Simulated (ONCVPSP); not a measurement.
## Pseudopotential generation for Se: ONCV, PBE, scalar-relativistic.

| Quantity | Value |
| --- | --- |
| Element | Se |
| Generator | ONCVPSP 4.0.1 |
| Type | optimised norm-conserving Vanderbilt (ONCV) |
| Functional | PBE |
| Relativity | scalar-relativistic |
| Frozen core | [Ar] 3d10 |
| Valence charge | 6 |
| Reference configuration | 4s2 4p4 |
| Partial waves | 4s: rc 1.25 bohr, ncon 3, nbas 8, qcut 5.3 1/bohr, 2 projectors, debl 1.4 Ha; 4p: rc 1.95 bohr, ncon 4, nbas 8, qcut 3.7 1/bohr, 2 projectors, debl 1.9 Ha |
| Local potential | polynomial inside 0.80 bohr (lpopt 5, dvloc0 8 Ha) |
| Core correction | Teter function, fcfact 6, rcfact 1.05 |

All-electron outer shells of the reference configuration (PBE, scalar-relativistic, ld1.x):

```
shell  level (eV)  outermost node (bohr)  outermost maximum (bohr)
   3p     -152.98                   0.21                      0.50
   3d      -53.12                      –                      0.45
   4s      -17.29                   0.70                      1.51
   4p       -6.51                   0.74                      1.82
```

Q: Estimate the cutoffs (Ha) at which the residual kinetic energy of the hardest occupied pseudo-wave falls to 1 and 0.1 mHa per electron.

A: 11 Ha and 78 Ha.

Q: What does a ghost test show?

A: Ghosts flagged at negative energy: s at -71.6 eV; GHOST(+) flagged for p at 146.6 eV. A true bound ghost makes a file unfit for plane-wave use.

Q: Which valence shell sets the plane-wave cutoff?

A: 4s: 11 Ha for 1 mHa per electron, against 6 Ha for 4p.

Its largest configuration-test error is -26 meV (4s2 4p2). 1 of 4 tests not solved or not reliable.

Cost: the ONCVPSP run behind this took 5.2 s (wall time) on one thread (processor not recorded).
